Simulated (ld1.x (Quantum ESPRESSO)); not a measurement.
**Cutoff test, N, ultrasoft**

| Property | Result |
| --- | --- |
| Element | N |
| Generator | ld1.x (Quantum ESPRESSO) 7.5 |
| Type | ultrasoft |
| Functional | PW91 |
| Relativity | scalar-relativistic |
| Frozen core | [He] |
| Valence charge | 5 |
| Reference configuration | 2s1 2p4 |
| Partial waves | 2s (bound): rcut 1.00, rcutus 1.25 bohr; 2s channel at 0.1 Ry: rcut 1.00, rcutus 1.25 bohr; 2p (bound): rcut 2.10, rcutus 2.55 bohr; 2p channel at -0.37 Ry: rcut 2.10, rcutus 2.55 bohr |
| Local potential | all-electron potential smoothed inside 1.00 bohr (lloc = -1) |
| Core correction | a·sin(br)/r model core inside 0.60 bohr |
| Augmentation charge | PSQ, radius 0.90 bohr |

The pseudo-atom Hamiltonian at the reference potential is diagonalised in spherical Bessel functions j_l(qr) that vanish at 20 bohr, with q² up to the cutoff. All-electron valence levels (Ry): 2s -1.4016, 2p -0.5566.

Question: How do the lowest levels (Ry) of each channel move with the cutoff, and are there ghosts?

Answer:

```tsv
cutoff (Ry)	s #1	p #1	d #1	f #1	f #2	Σ f·Δε (mRy)
8	-1.3620	-0.5456	0.0801	0.1215	0.2643	83.8
10	-1.3817	-0.5544	0.0801	0.1215	0.2643	28.8
12	-1.3917	-0.5563	0.0801	0.1215	0.2643	11.1
15	-1.3966	-0.5565	0.0801	0.1215	0.2643	5.5
21	-1.4006	-0.5566	0.0801	0.1215	0.2643	1.2
25	-1.4010	-0.5566	0.0801	0.1215	0.2643	0.6
30	-1.4013	-0.5566	0.0801	0.1215	0.2643	0.3
35	-1.4015	-0.5566	0.0801	0.1215	0.2643	0.1
400	-1.4016	-0.5566	0.0801	0.1215	0.2643	0.0
```

Result: no extra level below or beside the all-electron valence levels (s, p, d, f tested); 10 mRy is reached at 15 Ry and 1 mRy at 25 Ry.

The run behind this took 3.7 s on one thread (processor not recorded).
